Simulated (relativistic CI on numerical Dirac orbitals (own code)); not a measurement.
Sensitivity of the levels of Np³²⁺ to α

Method of calculation: Dirac-Coulomb-Breit CI, separate exchange-only KLI orbitals for each configuration, derivatives by finite differences, unscaled Slater integrals, QED left out (own radial code, finite nucleus).

Configuration list (outside the closed core [Kr] 4d10): 4f¹⁴5s, 4f¹⁴5p, 4f¹³5s², 4f¹⁴5d, 4f¹⁴5f, 4f¹²5s5p², 4f¹³5s5p, 4f¹³5p². Levels of other configurations are missing.

With x = (α/α₀)² − 1 an excitation energy changes as ω = ω₀ + qx; K = 2q/ω₀ is the relative enhancement. Terms are leading LS components, so labels can repeat.

Lowest level 4f¹⁴5s ²S1/2.

| Level | ω₀ (cm⁻¹) | q (cm⁻¹) | K |
| --- | --- | --- | --- |
| 4f¹⁴5p ²P°1/2 | 575173 | 138700 | 0.482 |
| 4f¹⁴5p ²P°3/2 | 1210125 | 1.033e+06 | 1.71 |
| 4f¹³5s² ²F°7/2 | 1302514 | -1.437e+06 | -2.21 |
| 4f¹³5s² ²F°5/2 | 1400090 | -1.347e+06 | -1.92 |
| 4f¹³5s5p ⁴D7/2 | 1810244 | -1.311e+06 | -1.45 |
| 4f¹³5s5p ²G7/2 | 1852979 | -1.292e+06 | -1.39 |
| 4f¹³5s5p ²G9/2 | 1854100 | -1.298e+06 | -1.4 |
| 4f¹³5s5p ²D5/2 | 1858331 | -1.296e+06 | -1.4 |
| 4f¹³5s5p ⁴G5/2 | 1909904 | -1.221e+06 | -1.28 |
| 4f¹³5s5p ²G7/2 | 1953669 | -1.208e+06 | -1.24 |
| 4f¹³5s5p ²D5/2 | 1954642 | -1.201e+06 | -1.23 |
| 4f¹³5s5p ⁴F3/2 | 1959110 | -1.197e+06 | -1.22 |
| 4f¹⁴5d ²D3/2 | 2097297 | 1.07e+06 | 1.02 |

At this charge energies of transitions that change n are usually good to better than 1 %, and those within a shell (Δn = 0) to a few per cent.
